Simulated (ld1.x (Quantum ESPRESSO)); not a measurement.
**Pseudopotential generation for astatine (At): TM, LDA (PZ), fully relativistic.**

At (Z = 85), norm-conserving Troullier–Martins (Kleinman–Bylander form), made with ld1.x (Quantum ESPRESSO) 7.5 (LDA (PZ), fully relativistic). Core [Xe] 4f14 5d10, reference 6s2 6p5. Waves: 6p (bound): rc 2.48 bohr; 6s (bound): rc 2.34 bohr. Local part: the s channel. Core correction: Bessel-smoothed model core inside 1.10 bohr.

Open shells are filled in proportion to 2j + 1 (rel_dist='average').

Poles of the logarithmic derivatives, all-electron (AE) and pseudo (PS). s: poles at -0.7 (AE) and -0.7, 4.6 (PS) Ry. p1/2: poles at 0.5 (AE) and 0.5 (PS) Ry. p3/2: poles at 1.2 (AE) and 1.1 (PS) Ry. Test radius 2.69 bohr.

- Cutoffs needed: 25 Ry and 35 Ry (the cutoffs (Ry, on a coarse ladder) from which the occupation-weighted sum of valence levels, in a spherical-Bessel basis at the reference potential, stays within 10 and 1 mRy of its value at 400 Ry)
- Ghost test: no extra level below or beside the all-electron valence levels (p1/2, p3/2, s, d, f tested) (spherical-Bessel basis up to 400 Ry, 20 bohr box)
- Largest excitation error: -203 meV (all-electron minus pseudo) for 6s2 6p1, out of 7 test configurations

The calculation behind this took 2 s (wall time) on one thread (processor not recorded).
